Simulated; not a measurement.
Fr XVIII, 70 electrons, occupied as [Xe] 4f14 5d2. All-electron calculation, Dirac Kohn-Sham, PBE, spin-unpolarised, spherical densities, finite nucleus; open shells fill j = l - 1/2 first; Fermi nuclear charge, rms radius 5.6951 fm. Program: a radial shooting solver on a logarithmic mesh with Libxc functionals.

Radial electron density D(r) = 4 pi r^2 rho(r):

```
   r/bohr * D(r) (the largest magnitude, 162, reaches the edge; | marks zero)
 0.001773 |           *
 0.002346 |                *
 0.003104 |                      *
 0.004107 |                             *
 0.005434 |                                    *
  0.00719 |                                         *
 0.009513 |                                           *
  0.01269 |                                          *
  0.01679 |                                       *
  0.02221 |                                       *
  0.02939 |                                             *
  0.03889 |                                                     *
  0.05145 |                                                      *
  0.06808 |                                              *
  0.09007 |                                             *
   0.1192 |                                                    *
   0.1577 |                                              *
   0.2086 |                                *
   0.2761 |                                  *
   0.3653 |                                  *
   0.4833 |                   *
   0.6395 |          *
   0.8461 |     *
    1.119 | *
    1.481 *
     1.96 *
    2.593 *
```

D(r) has 4 maxima, at r = 0.00974, 0.0456, 0.127, 0.319 bohr, and minima at 0.0195, 0.0805, 0.230 bohr, inside which lie 2.05, 10.92, 30.26 electrons.

Time and hardware: the calculation behind this needed 0.17 s (wall time) on one thread (processor not recorded).
